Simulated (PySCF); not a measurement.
A mixed set of molecules.

All values: B3LYP/def2-SVPD (PySCF) at GFN2-xTB geometries, gas phase, one conformer each. Core orbitals are frozen in the response; Δα² is half the sum of the squared differences of the principal polarisabilities.

Problem. Rank by dipole moment, lowest first.
A. `F[C@@H]1C[C@H]2CC[C@@H]1O2`
B. `[CH3:1][O:2]/[CH:3]=[CH:4]/[CH2:5]/[CH:6]=[CH:7]\[F:8]` with C1–O2–C3–C4 0°, C3–C4–C5–C6 -112°, C4–C5–C6–C7 -120°
C. `[CH3:1][S:2][Si@H:3]([F:4])[CH:5]([F:6])[F:7]` with C1–S2–Si3–F4 -49°, S2–Si3–C5–F6 180°
D. `[CH3:1][O:2][CH2:3][CH2:4][C:5]([F:6])([F:7])[F:8]` with C1–O2–C3–C4 180°, O2–C3–C4–C5 180°
E. `[CH2:1]1[CH2:2][O:3][SiH2:4][CH2:5]1` with C5–C1–C2–O3 39°, C1–C2–O3–Si4 -26°, C2–O3–Si4–C5 4°, O3–Si4–C5–C1 18°

Solution. B (1.27 D), E (1.64 D), D (2.35 D), C (2.69 D), A (2.93 D).

Problem. Rank by polarisability anisotropy Δα, highest first.
A. `F[C@@H]1C[C@H]2CC[C@@H]1O2`
B. `[F:1][C:2]([F:3])([F:4])[S:5][CH2:6][SiH3:7]` with C2–S5–C6–Si7 -58°
C. `[CH3:1][O:2]/[CH:3]=[CH:4]/[CH2:5]/[CH:6]=[CH:7]\[F:8]` with C1–O2–C3–C4 0°, C3–C4–C5–C6 -112°, C4–C5–C6–C7 -120°
D. `[CH3:1][O:2][CH2:3][CH2:4][C:5]([F:6])([F:7])[F:8]` with C1–O2–C3–C4 180°, O2–C3–C4–C5 180°
E. `[F:1][C:2]([F:3])([F:4])[CH2:5][SiH2:6][SH:7]` with C2–C5–Si6–S7 180°, C5–Si6–S7–H 180°
F. `[CH2:1]=[C:2]([F:3])[C:4](=[O:5])[CH:6]([CH3:7])[CH3:8]` with C1–C2–C4–O5 -1°, C2–C4–C6–C7 162°

Solution. C (6.62 Å³), F (4.79 Å³), E (3.41 Å³), B (2.95 Å³), D (2.41 Å³), A (1.28 Å³).

Problem. Rank by mean static polarisability, highest first.
A. `CO/C=C/C/C=C\F`
B. `C1CO[SiH2]C1`
C. `FC(F)(F)C[SiH2]S`
D. `CS[Si@H](F)C(F)F`
E. `C(=C)(C(=O)C(C)C)F`
F. `F[C@@H]1C[C@H]2CC[C@@H]1O2`

Solution. A (12.11 Å³), E (11.44 Å³), C (11.07 Å³), D (10.83 Å³), F (10.16 Å³), B (9.26 Å³).

All values together:

```tsv
SMILES	formula	μ (D)	HOMO (eV)	LUMO (eV)	α (Å³)	Δα (Å³)	electrons	α per electron (Å³)
C=C(F)C(=O)C(C)C	C6H9FO	1.37	-7.44	-2.19	11.44	4.79	62	0.184
COCCC(F)(F)F	C4H7F3O	2.35	-7.66	0.30	8.68	2.41	66	0.131
CO/C=C/C/C=C\F	C6H9FO	1.27	-6.38	-0.07	12.11	6.62	62	0.195
FC(F)(F)SC[SiH3]	C2H5F3SSi	2.27	-7.16	-0.59	11.15	2.95	74	0.151
C1CO[SiH2]C1	C3H8OSi	1.64	-7.60	0.20	9.26	1.84	48	0.193
F[C@@H]1C[C@H]2CC[C@@H]1O2	C6H9FO	2.93	-7.49	0.27	10.16	1.28	62	0.164
CS[Si@H](F)C(F)F	C2H5F3SSi	2.69	-7.36	-0.90	10.83	3.78	74	0.146
FC(F)(F)C[SiH2]S	C2H5F3SSi	1.61	-7.43	-0.40	11.07	3.41	74	0.150
```

Conformers: `[CH2:1]=[C:2]([F:3])[C:4](=[O:5])[CH:6]([CH3:7])[CH3:8]` with C1–C2–C4–O5 -1°, C2–C4–C6–C7 162°; `[CH3:1][O:2][CH2:3][CH2:4][C:5]([F:6])([F:7])[F:8]` with C1–O2–C3–C4 180°, O2–C3–C4–C5 180°; `[CH3:1][O:2]/[CH:3]=[CH:4]/[CH2:5]/[CH:6]=[CH:7]\[F:8]` with C1–O2–C3–C4 0°, C3–C4–C5–C6 -112°, C4–C5–C6–C7 -120°; `[F:1][C:2]([F:3])([F:4])[S:5][CH2:6][SiH3:7]` with C2–S5–C6–Si7 -58°; `[CH2:1]1[CH2:2][O:3][SiH2:4][CH2:5]1` with C5–C1–C2–O3 39°, C1–C2–O3–Si4 -26°, C2–O3–Si4–C5 4°, O3–Si4–C5–C1 18°; `[CH3:1][S:2][Si@H:3]([F:4])[CH:5]([F:6])[F:7]` with C1–S2–Si3–F4 -49°, S2–Si3–C5–F6 180°; `[F:1][C:2]([F:3])([F:4])[CH2:5][SiH2:6][SH:7]` with C2–C5–Si6–S7 180°, C5–Si6–S7–H 180°.

Problem. How closely does the mean polarisability follow the number of electrons in this set?

Solution. The correlation coefficient is 0.37; α per electron runs from 0.131 to 0.195 Å³.

Timing: 8 timed runs behind this (TDDFT B3LYP/def2-SVPD; inputs of 12 to 17 atoms) needed 18 s to 2 min of wall time each (median 53 s), on one thread of various AMD EPYC, Arm Neoverse and Intel Xeon processors (where recorded). Some hosts were shared with other jobs.
